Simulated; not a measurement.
Problem. These are the eigenvalues of the occupied orbitals of an atom or ion with whole-number occupations (Ry). Calculated with a radial shooting solver on a logarithmic mesh with Libxc functionals: Dirac Kohn-Sham, relativistic LDA (MacDonald-Vosko exchange, VWN5 correlation), spin-unpolarised, spherical densities, finite nucleus; Fermi nuclear charge, rms radius of each element as measured or else 0.836 A^(1/3) + 0.57 fm.

1s1/2: -8666.420
2s1/2: -1633.859
2p1/2: -1578.640
2p3/2: -1286.558
3s1/2: -420.7365
3p1/2: -395.1735
3p3/2: -327.5933
3d3/2: -286.5709
3d5/2: -272.8448
4s1/2: -114.2190
4p1/2: -102.5717
4p3/2: -84.80573
4d3/2: -66.08446
4d5/2: -62.80456
4f5/2: -38.07821
4f7/2: -37.20989
5s1/2: -32.03366
5p1/2: -27.42051
5p3/2: -23.05660
5d3/2: -16.18659
5d5/2: -15.51105
6s1/2: -10.93057
6p1/2: -9.37016
6p3/2: -8.35214

Which element is it, and in what charge state? The configuration may be excited.

Solution. Z = 93, neptunium, charge +8: Np8+ in [Hg] 6p(1/2: 2, 3/2: 3). The list shows which subshells hold electrons but not how many an open one holds; the 1s level, -4333.2 hartree, gives Z - s = 93.1 by -(Z - s)^2/2, which with screening and relativity narrows Z to a few neighbours, and the depths of the outer levels then fix element, charge and occupations together.

Time and hardware: the calculation behind this needed 0.5 s (wall time) on one thread (processor not recorded).
